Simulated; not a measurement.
`[CH3][AlH][B](C)F` + `O[SiH2][S][GeH3]` → `CB(F)[SiH2]O` + `[CH3][AlH][S][GeH3]`  (redistribution)

Isolated molecules relaxed with PBE0-D4/def2-TZVP; ΔE leaves out vibrations. CBS: MP2 limit from def2 TZ/QZ plus the TZ coupled-cluster correction, frozen cores. Functionals use def2-TZVPP. For Ge outer-core shells are correlated without core-valence functions, which leaves a few kJ/mol of doubt a bond. Scalar relativity is left out up to krypton. Each species was taken in one conformer, which may not be the lowest.

```json
{"level": "PBE-D4", "ΔE (kJ/mol)": "-65.0", "difference from CCSD(T)/CBS": "2.9"}
{"level": "r2SCAN-D4", "ΔE (kJ/mol)": "-70.7", "difference from CCSD(T)/CBS": "-2.8"}
{"level": "PBE0-D4", "ΔE (kJ/mol)": "-66.9", "difference from CCSD(T)/CBS": "1.0"}
{"level": "ωB97X-V", "ΔE (kJ/mol)": "-67.8", "difference from CCSD(T)/CBS": "0.1"}
{"level": "B2PLYP", "ΔE (kJ/mol)": "-68.1", "difference from CCSD(T)/CBS": "-0.2"}
{"level": "PBE", "ΔE (kJ/mol)": "-63.7", "difference from CCSD(T)/CBS": "4.2"}
{"level": "r2SCAN", "ΔE (kJ/mol)": "-70.3", "difference from CCSD(T)/CBS": "-2.4"}
{"level": "HF/def2-TZVPP", "ΔE (kJ/mol)": "-70.1", "difference from CCSD(T)/CBS": "-2.2"}
{"level": "HF/def2-QZVPP", "ΔE (kJ/mol)": "-69.1", "difference from CCSD(T)/CBS": "-1.2"}
{"level": "HF/CBS(def2)", "ΔE (kJ/mol)": "-69.0", "difference from CCSD(T)/CBS": "-1.1"}
{"level": "CCSD(T)/CBS", "ΔE (kJ/mol)": "-67.9", "difference from CCSD(T)/CBS": "0"}
```

Largest T1 diagnostic among the species: 0.013.

CCSD(T)/CBS has its own doubt, a few kJ/mol and more with outer-core shells, so smaller differences from it don't rank the levels.

Wall-clock times of runs on species here (10 to 12 atoms): PBE-D4/def2-TZVPP single point (4 runs), 1 to 2.7 s each; PBE0-D4/def2-TZVPP single point (4 runs), 1.2 to 3.8 s each; wB97X-V/def2-TZVPP single point (4 runs), 3 to 9.5 s each; MP2/def2-QZVPP single point (4 runs), 8 to 28 s each; PBE0-D4/def2-TZVP vibrational analysis, 1.8 min; CCSD(T)/def2-TZVPP single point (4 runs), 47 s to 3 min each. They ran on 4 threads of AMD EPYC 9R45 or Arm Neoverse V2 (where recorded). Some hosts were shared with other jobs. The program was a development build.
